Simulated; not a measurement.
Spin states of Hf(OH)3 ([OH][Hf]([OH])[OH]). Each multiplicity (2, 4) was relaxed separately from this start (or a copy with other small noise):

```xyz
7

Hf     0.1047    -0.2601     0.2892
O      1.5953    -0.3146    -0.8534
H      1.6144     0.2145    -1.6063
O     -0.3826    -1.0427     1.8898
H     -1.2508    -0.8288     2.2694
O     -0.9752     0.9279    -0.5673
H     -0.7057     1.3037    -1.4213
```

Charge 0. Energies are electronic, without zero-point terms. Only these multiplicities were tried. The multiplicity alone is fixed; the spatial state is the one that the search reached.

**Question.** Which multiplicity is lowest with PBE0/def2-TZVP with def2 ECPs (unrestricted), and by how much?

**Answer.** Doublet < quartet. The doublet lies lowest; the quartet follows 118.8 kcal/mol above it.

| state | ΔE (kcal/mol) | <S²> | point group | bonding | Hessian |
|---|---|---|---|---|---|
| doublet | 0.0 | 0.75 | C3h | centre trigonal planar (bonds: 3 Hf–O, 3 H–O) | minimum |
| quartet | 118.8 | 3.76 | C2 | centre planar with angles of 60°, 150° and 150° (bonds: 3 Hf–O, 3 H–O) | very flat minimum (lowest mode 18 cm⁻¹; its symmetry is not resolved) |

- doublet: distances Hf1–O2 1.924 Å, Hf1–O4 1.924 Å, Hf1–O6 1.924 Å; angles at Hf1 120, 120, 120°.
- quartet: distances Hf1–O2 2.153 Å, Hf1–O4 1.932 Å, Hf1–O6 2.154 Å; angles at Hf1 60, 150, 150°.

Spin–orbit coupling is left out, which matters for heavy atoms.
